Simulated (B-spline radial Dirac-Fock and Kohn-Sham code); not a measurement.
## Magnetic form factor of the 4d shell of Am⁵¹⁺

System: Am⁵¹⁺, [Kr] 4d8.

The computed values come from a radial B-spline solver: Dirac-Fock orbitals of the configuration average with a finite nucleus. ⟨j_K⟩ is the integral of the 4d radial density with the spherical Bessel function j_K(4πsr), s = sin θ/λ.

| s (Å⁻¹) | ⟨j0⟩ | ⟨j2⟩ | ⟨j4⟩ |
| --- | --- | --- | --- |
| 0 | 1.0000 | 0.0000 | 0.0000 |
| 0.05 | 0.9981 | 0.0008 | 0.0000 |
| 0.1 | 0.9924 | 0.0030 | 0.0000 |
| 0.15 | 0.9830 | 0.0068 | 0.0000 |
| 0.2 | 0.9699 | 0.0120 | 0.0001 |
| 0.25 | 0.9533 | 0.0185 | 0.0001 |
| 0.3 | 0.9334 | 0.0263 | 0.0003 |
| 0.35 | 0.9103 | 0.0353 | 0.0005 |
| 0.4 | 0.8842 | 0.0452 | 0.0008 |
| 0.45 | 0.8555 | 0.0561 | 0.0012 |
| 0.5 | 0.8244 | 0.0677 | 0.0018 |
| 0.6 | 0.7560 | 0.0925 | 0.0036 |
| 0.7 | 0.6816 | 0.1184 | 0.0064 |
| 0.8 | 0.6036 | 0.1440 | 0.0103 |
| 0.9 | 0.5244 | 0.1680 | 0.0155 |
| 1 | 0.4464 | 0.1895 | 0.0219 |
| 1.1 | 0.3715 | 0.2076 | 0.0296 |
| 1.2 | 0.3016 | 0.2214 | 0.0383 |
| 1.4 | 0.1813 | 0.2354 | 0.0583 |
| 1.6 | 0.0917 | 0.2310 | 0.0796 |

Radial moments of the shell: ⟨r²⟩ = 0.1035, ⟨r⁴⟩ = 0.01568, ⟨r⁶⟩ = 0.003121 in powers of bohr.
